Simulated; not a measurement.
Results of a calculation; reference values are marked as such.
The molybdenum ion Mo38+, configuration [He] 2s2.

Level of theory: Dirac Kohn-Sham, BLYP, spin-unpolarised, spherical densities, finite nucleus; Fermi nuclear charge, rms radius 4.4091 fm (a radial shooting solver on a logarithmic mesh with Libxc functionals).

Energy parts (eV):
part                       energy
total                  -59716.148
kinetic                 62832.785
electron-nucleus      -124362.707
Hartree                  2776.198
exchange-correlation     -962.424

Orbitals (lengths in bohr, moments of r in powers of bohr):
orbital  occ.  eigenvalue (eV)      <r>
1s1/2       2        -23115.42  0.03498
2s1/2       2        -5485.290   0.1432

The highest occupied level is 2s1/2 at -5485.3 eV. The density falls to 0.001 e/bohr^3 at r = 0.49 bohr. For comparison, the ionisation energy in NIST's Atomic Spectra Database is 5548 eV (semi-empirical). In exact Kohn-Sham theory the highest level is minus the ionisation energy, but local and semilocal functionals leave it too shallow, through self-interaction and a potential that decays too fast; potentials with the right tail come closer.

Cost: the run behind this took 0.04 s (wall time) on one thread of Arm Neoverse N1. The host was shared with other jobs.
